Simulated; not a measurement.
Consider the formal exchange of groups at the Si–Si bond: `N[SiH]([SiH3])BF` + `F[C@H]1O[C@@H]1Cl` → `N[SiH](Cl)BF` + `F[C@H]1O[C@H]1[SiH3]`.

Gas-phase electronic energies from the program, PBE0-D4/def2-TZVP geometries. CBS: MP2 limit from def2 TZ/QZ plus the TZ coupled-cluster correction, frozen cores. DFT in def2-TZVPP. B3LYP here is the variant with VWN-RPA as its local correlation; programs differ in this. One conformer a species, not always the lowest.

CCSD(T)/CBS gives -38.8 kcal/mol.

Task: Another level gave -39.3 kcal/mol. Which?
A. B3LYP/def2-TZVPP
B. ωB97M-V/def2-TZVPP
C. PBE/def2-TZVPP
D. PBE0-D4/def2-TZVPP

Result: B. ωB97M-V -39.3, PBE -32.4, B3LYP -37.3, PBE0-D4 -34.7 kcal/mol.

Largest T1 diagnostic among the species: 0.014.

In def2-TZVPP, CCSD(T) changes the Hartree–Fock value by +4.5 kcal/mol (the triples alone add +0.8 kcal/mol) and MP2 changes it by +2.0 kcal/mol. From PBE to PBE0 (25 % exact exchange), in def2-TZVPP and without D4, ΔE moves by −2.3 kcal/mol.

CCSD(T)/CBS has its own doubt, a few kJ/mol and more with outer-core shells, so smaller differences from it don't rank the levels.

Wall-clock times of runs on species here (7 to 12 atoms): PBE0-D4/def2-TZVPP single point (4 runs), 1.9 to 7.5 s each; PBE0-D4/def2-TZVP vibrational analysis (2 runs), 95 s to 4.6 min each. They ran on 2 to 4 threads of various AMD EPYC, Arm Neoverse and Intel Xeon processors. The hosts were shared, and the program was a development build.
